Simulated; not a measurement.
Which is lower?

The two ends of one reaction step of CH7AlO2, closed shell (PBE0-D4/def2-TZVP).

A:

```tsv
atom	x (Å)	y (Å)	z (Å)
Al1	-0.4395	0.2916	0.0268
H2	2.0542	0.5783	-0.4703
O3	-0.6205	1.1281	-1.4426
O4	-0.4661	1.0810	1.5328
H5	2.0907	0.5711	0.2794
C6	-0.3423	-1.6391	-0.0089
H7	-0.7249	2.0728	-1.5297
H8	-0.5611	2.0222	1.6599
H9	0.2244	-2.0255	0.8417
H10	0.1263	-1.9977	-0.9286
H11	-1.3411	-2.0830	0.0395
```

B:

| atom | x (Å) | y (Å) | z (Å) |
| --- | --- | --- | --- |
| Al1 | 0.2076 | 1.3498 | -0.1316 |
| H2 | 1.7696 | 1.3222 | 0.0388 |
| O3 | -0.4399 | 1.3133 | -1.6944 |
| O4 | -0.8599 | 1.5589 | 1.1723 |
| H5 | 1.2986 | -1.6787 | 0.4033 |
| C6 | 0.2583 | -1.7092 | 0.0814 |
| H7 | -1.3772 | 1.3837 | -1.8681 |
| H8 | -0.5708 | 1.6529 | 2.0778 |
| H9 | -0.0862 | -2.7429 | 0.0579 |
| H10 | 0.1680 | -1.2926 | -0.9243 |
| H11 | -0.3681 | -1.1574 | 0.7870 |

Computed with an electronic-structure code (basis: def2-TZVPP); correlated methods freeze the cores. B3LYP uses VWN-RPA correlation.

**Question.** Which structure is lower at CCSD(T), and by how much? (An estimate is asked for; the value comes from the calculation.)

**Answer.** Computed: B, by 6.69 kcal/mol (electronic energy, against the other). By their contacts, A is a complex of CH₅AlO₂ ([CH3][Al]([OH])[OH]) + H₂ and B is a complex of AlH₃O₂ ([OH][AlH][OH]) + CH₄.

All methods give the same order:

```json
{"method": "SPW92", "E(B) − E(A) (kcal/mol)": "-5.70"}
{"method": "PBE-D4", "E(B) − E(A) (kcal/mol)": "-5.60"}
{"method": "BLYP-D4", "E(B) − E(A) (kcal/mol)": "-6.17"}
{"method": "r2SCAN-D4", "E(B) − E(A) (kcal/mol)": "-5.82"}
{"method": "B97M-V", "E(B) − E(A) (kcal/mol)": "-9.56"}
{"method": "PBE0-D4", "E(B) − E(A) (kcal/mol)": "-6.35"}
{"method": "B3LYP-D4", "E(B) − E(A) (kcal/mol)": "-6.83"}
{"method": "r2SCAN0-D4", "E(B) − E(A) (kcal/mol)": "-6.37"}
{"method": "BHLYP-D4", "E(B) − E(A) (kcal/mol)": "-7.96"}
{"method": "CAM-B3LYP-D4", "E(B) − E(A) (kcal/mol)": "-7.35"}
{"method": "wB97X-V", "E(B) − E(A) (kcal/mol)": "-6.98"}
{"method": "wB97M-V", "E(B) − E(A) (kcal/mol)": "-6.25"}
{"method": "B2PLYP", "E(B) − E(A) (kcal/mol)": "-6.86"}
{"method": "PBE-QIDH", "E(B) − E(A) (kcal/mol)": "-6.52"}
{"method": "RPA on PBE", "E(B) − E(A) (kcal/mol)": "-7.23"}
{"method": "HF", "E(B) − E(A) (kcal/mol)": "-10.84"}
{"method": "MP2", "E(B) − E(A) (kcal/mol)": "-5.65"}
{"method": "CCSD", "E(B) − E(A) (kcal/mol)": "-7.36"}
{"method": "CCSD(T)", "E(B) − E(A) (kcal/mol)": "-6.69"}
```

No T1 diagnostic of these runs exceeds 0.012.

Labels in which every atom is bracketed show which atoms are joined, not bond orders.

For scale, one of the runs: CCSD(T)/def2-TZVPP, 233 basis functions, launched by `dft run in.yaml --threads 4 --pin off --events-out ev --progress --plain --max-ram 9574MiB`. Time: 74 s of wall clock on 4 CPU threads of an Arm Neoverse V1; the host was shared. Peak host memory: 4.2 GiB.
